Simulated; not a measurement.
Reactions of `C[O][In]([Cl])[Cl]`.

Program: an electronic-structure code. Geometries: PBE0-D4/def2-TZVP. ΔE: electronic, gas phase. CBS: MP2 limit from def2 TZ/QZ plus the TZ coupled-cluster correction, frozen cores. This one scheme is used for every species. DFT in def2-TZVPP. def2 core potentials past Kr. For Ge, In, Se, Sn outer-core shells are correlated without core-valence functions, which leaves a few kJ/mol of doubt a bond. Scalar relativity is left out up to krypton. Each species was taken in one conformer, which may not be the lowest.

```tsv
reaction	ωB97M-V (eV)	PBE-D4 (eV)	MP2/CBS(def2) (eV)	B2PLYP (eV)	CCSD(T)/CBS(def2) (eV)
`C[O][In]([Cl])[Cl]` + `S[SiH2][GeH3]` → `CS[SiH2][GeH3]` + `[OH][In]([Cl])[Cl]`	-0.51	-0.52	-0.60	-0.48	-0.52
`C[O][In]([Cl])[Cl]` + `CCC(C)Cl` → `C[O][In]([CH3])[Cl]` + `CC(Cl)CCl`	1.30	1.21	1.27	1.29	1.29
`C[O][In]([Cl])[Cl]` + dimethylamine → `C[N](C)[In]([Cl])[Cl]` + CH₃OH	0.07	0.09	-0.02	0.11	0.02
`C[O][In]([Cl])[Cl]` + `FB(F)[SiH3]` → `[SiH3][In]([Cl])[Cl]` + `COB(F)F`	-2.01	-1.90	-1.96	-1.97	-1.91
`C[O][In]([Cl])[Cl]` + ethane → `C[CH2][In]([Cl])[Cl]` + CH₃OH	0.25	0.24	0.23	0.31	0.27
`C[O][In]([Cl])[Cl]` + NH₃ → `[NH2][In]([Cl])[Cl]` + CH₃OH	0.05	0.09	0.06	0.07	0.08
`C[O][In]([Cl])[Cl]` + `CC(=N)N` → `C/N=C(\C)N` + `[OH][In]([Cl])[Cl]`	-0.34	-0.35	-0.40	-0.32	-0.34
`C[O][In]([Cl])[Cl]` + CH₃SH → `C[S][In]([Cl])[Cl]` + CH₃OH	-0.73	-0.75	-0.77	-0.69	-0.72
`C[O][In]([Cl])[Cl]` + HCl → `[Cl][In]([Cl])[Cl]` + CH₃OH	-0.95	-0.87	-0.89	-0.90	-0.87
`C[O][In]([Cl])[Cl]` + `[SH][SnH2][SeH]` → `[Cl][In]([Cl])[SeH]` + `C[O][SnH2][SH]`	-0.34	-0.30	-0.32	-0.34	-0.31
```

Largest T1 diagnostic: 0.015, for `C[O][In]([Cl])[Cl]`.

Wall-clock times of runs on species here (2 to 14 atoms): PBE-D4/def2-TZVPP single point (26 runs), 0.25 to 8 s each on 2 to 4 threads, plus one NVIDIA H100 GPU for one of the runs; PBE0-D4/def2-TZVP vibrational analysis (23 runs), 1.5 s to 4.4 min each on 2 to 4 threads, plus one NVIDIA H100 GPU for 2 of the runs. They ran on various AMD EPYC, Arm Neoverse and Intel Xeon processors (where recorded). Some hosts and some GPUs were shared, and the program was a development build.
